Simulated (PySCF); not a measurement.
Al(H)3(SH2) (AlH5S), SMILES S.[AlH3] (of its parts, which are bonded in the computed structure), neutral, multiplicity 1.

The structure is a stationary point at PBE0-D3(BJ)/def2-TZVP.

Vertical ionisation energy (IE) and electron affinity (EA) in eV. Rows of orbital energies are one-electron estimates. Where ΔSCF, EOM or ADC give a negative EA the extra electron is unbound and the value depends on the basis.

```tsv
level	IE	EA
−ε(HOMO), −ε(LUMO), HF/def2-TZVPD (PySCF)	10.96	-0.94
ADC(2)/aug-cc-pVDZ (PySCF)	10.36	-0.22
```

Q: Beyond the first one, list the lowest photoelectron lines from ADC(2)/aug-cc-pVDZ run with PySCF with their pole strengths (two spins summed). (Estimate from the structure and the level; the computed values follow.)

A: 10.42 eV (1.86), 11.28 eV (1.83), 13.82 eV (1.82), 15.05 eV (1.81), 16.60 eV (1.83).
